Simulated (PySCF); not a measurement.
PySCF input:

```python
from pyscf import gto, scf, dft

mol = gto.M(
    atom='''
    Sb    0.00056999   -0.00031278    0.03064668
    H    -1.03135561   -1.21343333   -0.51443031
    H    -0.55403034    1.49938768   -0.49562120
    H     1.55631663   -0.27000276   -0.55292896
    ''',
    basis='def2-tzvpd',
    ecp='def2-tzvp',
    charge=1,
    spin=1,
    verbose=4,
)

mf = dft.UKS(mol, xc='m062x').density_fit(auxbasis='def2-universal-jkfit')
mf.grids.level = 4
mf.conv_tol = 1e-9
mf.max_cycle = 100
mf.max_memory = 1500
mf.kernel()
if not mf.converged:
    mf = mf.newton()
    mf.kernel(mf.make_rdm1())
for _ in range(2):
    mo, _, stable, _ = mf.stability(return_status=True)
    if stable:
        break
    mf.kernel(mf.make_rdm1(mo, mf.mo_occ))
mf.analyze()
```

Problem. What final total energy does it print?

Solution. -241.60032 Eh (M06-2X/def2-TZVPD).
